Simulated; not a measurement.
Energy profile

The step: C₂H₆BF ([CH3][B]([CH3])[F]) + HCl → C₂H₆BCl ([CH3][B]([CH3])[Cl]) + HF; bonds formed: B1–Cl6, F2–H5; bonds broken: B1–F2, H5–Cl6 (atoms numbered as in the saddle structure below).

B1  (0.101, -0.080, 0.152)
F2  (1.374, -0.017, 1.083)
C3  (0.504, -0.541, -1.284)
C4  (-0.877, 1.088, 0.493)
H5  (0.874, -0.941, 1.543)
Cl6  (-0.417, -1.771, 1.300)
H7  (1.194, -1.386, -1.289)
H8  (-0.379, -0.819, -1.864)
H9  (0.986, 0.291, -1.810)
H10  (-1.024, 1.230, 1.565)
H11  (-0.483, 2.024, 0.079)
H12  (-1.854, 0.922, 0.034)
(Å)

Electronic energies by CCSD(T) at an estimated basis limit (MP2 extrapolated from triple and quadruple zeta, plus CCSD(T) − MP2 in triple zeta), on PBE0-D4/def2-TZVP structures; C$_{2}$H$_{7}$BClF, closed shell; no counterpoise correction. Computed with an electronic-structure code (basis: def2-TZVPP and def2-QZVPP); correlated methods freeze the cores. Extrapolation: Hartree–Fock as exp(−7.88 √X), correlation as X^−2.97.

Problem. Give the profile in eV, counted from the separated reactants. (To be estimated.)

Solution. By the calculation:
| point | eV |
| --- | --- |
| separated: C$_{2}$H$_{6}$BF (linked as [CH3][B]([CH3])[F]; B1, F2, C3, C4, H7, H8, H9, H10, H11, H12; singlet) + HCl (H5, Cl6; singlet) | 0.000 |
| start structure | -0.148 |
| saddle | 1.033 |
| end structure | 0.288 |
| separated: C$_{2}$H$_{6}$BCl (linked as [CH3][B]([CH3])[Cl]; B1, C3, C4, Cl6, H7, H8, H9, H10, H11, H12; singlet) + HF (F2, H5; singlet) | 0.480 |

The T1 diagnostic stays at or below 0.012.

For scale, one of the runs: CCSD(T)/def2-TZVPP, 264 basis functions, launched by `dft run in.yaml --threads 8 --pin off --events-out ev --progress --plain --max-ram 19148MiB`. Time: 22 s of wall clock on 8 CPU threads of an Intel Xeon 6975P-C; the host was shared. Peak host memory: 7.3 GiB.
